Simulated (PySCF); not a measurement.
CHOS, charge +1, singlet, geometry from GFN2-xTB.

Input for PySCF:
```python
from pyscf import gto, scf, dft, solvent

mol = gto.M(
    atom='''
O    -0.34180530    0.10102109   -1.68704513
C    -0.13121664    0.04098022   -0.58326032
S     0.27585043   -0.09473859    0.97470948
H    -0.89186473    0.46176743    1.40057134
''',
    basis='def2-svp',
    charge=1,
    verbose=4,
)

mf = dft.RKS(mol)
mf.xc = 'm062x'
mf = mf.ddCOSMO()
mf.with_solvent.eps = 1.8819
mf.kernel()
mf.analyze()
```

**Question.** What does this run give for the total energy, number of basis functions, HOMO-LUMO gap, nuclear repulsion energy, HOMO energy?

**Answer.** 
```
Item                             Result
-------------------------  ------------
total energy               -511.5528 Eh
number of basis functions            51
HOMO-LUMO gap                   9.33 eV
nuclear repulsion energy     87.7584 Eh
HOMO energy                   -14.90 eV
```
